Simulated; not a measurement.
Correlation energies from several functionals, in hartree. Species: At2+ [Hg] 6p3; Se4+ [Ar] 3d10 4s2. All-electron calculation, non-relativistic Kohn-Sham, PBE, spin-polarised, spherical densities, point nucleus. Program: a radial shooting solver on a logarithmic mesh with Libxc functionals. Every spin shell is full or empty, so the densities are truly spherical. Functionals are evaluated on that one density, not self-consistently.

| functional | At2+ | Se4+ |
|---|---|---|
| PW92 | -8.7635 | -2.8619 |
| Wigner | -4.4384 | -1.6153 |
| Chachiyo | -8.6691 | -2.8223 |
| PBEsol | -5.7780 | -1.7127 |
| LYP | -4.5296 | -1.5123 |
| PW91 | -5.5425 | -1.6303 |
| AM05 | -8.2699 | -2.6422 |
| TPSS | -5.1606 | -1.4987 |
| revTPSS | -5.2024 | -1.5194 |
| r2SCAN | -5.2107 | -1.5162 |
| B95 | -6.4295 | -1.8313 |
| Tao-Mo | -5.0513 | -1.4306 |

Of two timed runs behind this, the shorter needed 0.26 s of wall time and the longer 0.45 s, on one thread (processor not recorded).
